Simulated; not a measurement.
N2+, configuration [He] 2s2 2p1 (the NIST ground configuration).

All-electron calculation, scalar-relativistic Kohn-Sham, PBEsol, spin-polarised, spherical densities, point nucleus; open shells are filled with parallel spins first. Program: a radial shooting solver on a logarithmic mesh with Libxc functionals.

Energy parts (eV):
total: -1434.344
kinetic: 1432.280
electron-nucleus: -3215.040
Hartree: 498.712
exchange-correlation: -150.296

Orbitals (lengths in bohr, moments of r in powers of bohr):
orbital  occ.  eigenvalue (eV)  <1/r>
1s up       1        -422.3989  6.626
1s down     1        -421.5505  6.637
2s up       1         -49.9633  1.243
2s down     1         -47.5987  1.223
2p up       1         -38.4120  1.150
2p down     0         -35.9605  1.129

The highest occupied level is 2p up at -38.412 eV. Summed over all electrons, <r^2> = 4.981 bohr^2, which gives a Langevin (diamagnetic) susceptibility term of -3.94 x 10^-6 cm^3/mol. Spin moment in Bohr magnetons: 1.

Time and hardware: the calculation behind this needed 0.06 s of wall time on one thread (processor not recorded).
